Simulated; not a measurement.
Values are calculated unless marked as measured or tabulated.
All-electron atom: Md3+ in [Rn] 5f12. Code: a radial shooting solver on a logarithmic mesh with Libxc functionals. Model: non-relativistic Kohn-Sham, r2SCAN, spin-polarised, spherical densities, point nucleus; open shells are filled with parallel spins first (spin-orbit coupling, left out, can overturn this in heavy ions); meta-GGA in the generalised Kohn-Sham scheme; relativity is left out, which matters for an element this heavy.

Radial electron density D(r) = 4 pi r^2 rho(r):

```
   r/bohr * D(r) (the largest magnitude, 191, reaches the edge; | marks zero)
 0.001383 |   *
  0.00161 |    *
 0.001859 |     *
 0.002147 |       *
   0.0025 |         *
 0.002887 |            *
 0.003361 |              *
 0.003882 |                  *
 0.004483 |                     *
 0.005219 |                         *
 0.006027 |                            *
  0.00696 |                               *
 0.008103 |                                  *
 0.009358 |                                    *
  0.01081 |                                     *
  0.01258 |                                     *
  0.01453 |                                    *
  0.01678 |                                   *
  0.01954 |                                  *
  0.02256 |                                    *
  0.02606 |                                       *
  0.03033 |                                            *
  0.03503 |                                                 *
  0.04046 |                                                     *
   0.0471 |                                                      *
  0.05439 |                                                    *
  0.06332 |                                                 *
  0.07313 |                                               *
  0.08446 |                                                *
  0.09832 |                                                   *
   0.1136 |                                                      *
   0.1311 |                                                   *
   0.1527 |                                             *
   0.1763 |                                      *
   0.2036 |                                     *
    0.237 |                                        *
   0.2738 |                                         *
   0.3162 |                                   *
   0.3681 |                         *
   0.4251 |                 *
   0.4909 |              *
   0.5715 |              *
     0.66 |               *
   0.7622 |            *
   0.8874 |         *
    1.025 |      *
    1.193 |    *
    1.378 |   *
    1.591 |  *
    1.852 | *
    2.139 |*
    2.471 *
    2.876 *
    3.322 *
    3.836 *
    4.466 *
    5.158 *
```

D(r) has 5 maxima, at r = 0.0112, 0.0464, 0.114, 0.263, 0.624 bohr, and minima at 0.0189, 0.0749, 0.196, 0.499 bohr, inside which lie 1.90, 11.38, 31.29, 61.95 electrons.

Cost: the run behind this took 0.26 s (wall time) on one thread (processor not recorded).
